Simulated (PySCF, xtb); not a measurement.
C₂H₈O₂Si, SMILES CO[SiH2]OC. Other conformers were not sampled.

Harmonic wavenumbers (cm⁻¹) from GFN2-xTB run with xtb 6.7.1 at its own minimum, in rising order: 66, 80, 95, 120, 173, 220, 331, 584, 622, 726, 766, 805, 832, 1129, 1137, 1140, 1142, 1161, 1175, 1411, 1419, 1481, 1482, 1486, 1490, 2202, 2331, 2945, 2946, 2960, 2967, 2983, 2988.

What does ωB97X-D3(BJ)/def2-SVP run with PySCF give at its own minimum? (An estimate is asked for; the answer gives what the named calculation found.)

28, 79, 89, 110, 177, 217, 362, 707, 746, 761, 818, 962, 987, 1175, 1182, 1187, 1190, 1229, 1240, 1482, 1484, 1486, 1489, 1491, 1494, 2222, 2296, 3025, 3032, 3104, 3117, 3148, 3159. Paired by order, the mean absolute difference is 63 cm⁻¹ and the zero-point energies are 62.0 and 64.7 kcal/mol.
